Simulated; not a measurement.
Reactions of `C[CH](F)[GaH][NH2]`.

Gas-phase electronic energies from the program, PBE0-D4/def2-TZVP geometries. CCSD(T)/CBS is the MP2 limit (def2-TZVPP, def2-QZVPP) plus CCSD(T) − MP2 in def2-TZVPP, frozen cores. This one scheme is used for every species, atoms too. Functionals use def2-TZVPP. No spin–orbit coupling; open shells (•) take unrestricted orbitals. Spin–orbit coupling would lower the free atoms: a little for C, F; clearly for Ga. For As, Br, Ga, Se outer-core shells are correlated without core-valence functions, so the limit isn't a true one: a few kJ/mol of doubt a bond, and 10 to 20 or more in all where bonds break to atoms. Scalar relativity is left out up to krypton. Each species was taken in one conformer, which may not be the lowest.

| reaction | ωB97M-V (kJ/mol) |
| --- | --- |
| `C[CH](F)[GaH][NH2]` + `[SiH3]S` → `CC(F)S[SiH3]` + `[NH2][GaH2]` | 10 |
| `C[CH](F)[GaH][NH2]` + HBr → `[NH2][GaH][Br]` + `CCF` | -170 |
| `C[CH](F)[GaH][NH2]` + H₂ → `C[CH2][GaH][NH2]` + H–F | -103 |
| `C[CH](F)[GaH][NH2]` → 2 C• + F• + Ga• + 7 H• + N• | 4169 |
| `C[CH](F)[GaH][NH2]` + `C[AsH][SiH3]` → `C[As](C)[SiH3]` + `[NH2][GaH][CH2]F` | 0 |
| `C[CH](F)[GaH][NH2]` + H₂Se → `[NH2][GaH][SeH]` + `CCF` | -137 |
| `C[CH](F)[GaH][NH2]` + SiH₄ → `[NH2][GaH][SiH3]` + `CCF` | -49 |
| `C[CH](F)[GaH][NH2]` → `[CH3][Ga]([NH2])[CH2]F` | -21 |
| `C[CH](F)[GaH][NH2]` → `[CH2]` (triplet) + `[NH2][GaH][CH2]F` | 451 |
| `C[CH](F)[GaH][NH2]` + H₂ → `[NH2][GaH][CH2]F` + CH₄ | -56 |

Question: Give the CCSD(T)/CBS values in the same order. (Best estimate.)

Answer: Computed: 16, -167, -115, 4175, -1, -138, -50, -24, 450, -53 kJ/mol.

Largest T1 diagnostic: 0.015, for `[NH2][GaH][SiH3]`.

Wall times of runs on species here (2 to 13 atoms): PBE0-D4/def2-TZVPP single point (20 runs), 0.05 to 4.4 s each; CCSD(T)/def2-QZVPP single point (8 runs), 0.15 to 34 s each; PBE0-D4/def2-TZVP vibrational analysis (16 runs), 0.15 s to 3.1 min each; CCSD(T)/def2-TZVPP single point (20 runs), 0.1 s to 6.1 min each. They ran on 2 to 4 threads of various AMD EPYC and Arm Neoverse processors (where recorded). Some hosts were shared, and the program was a development build.
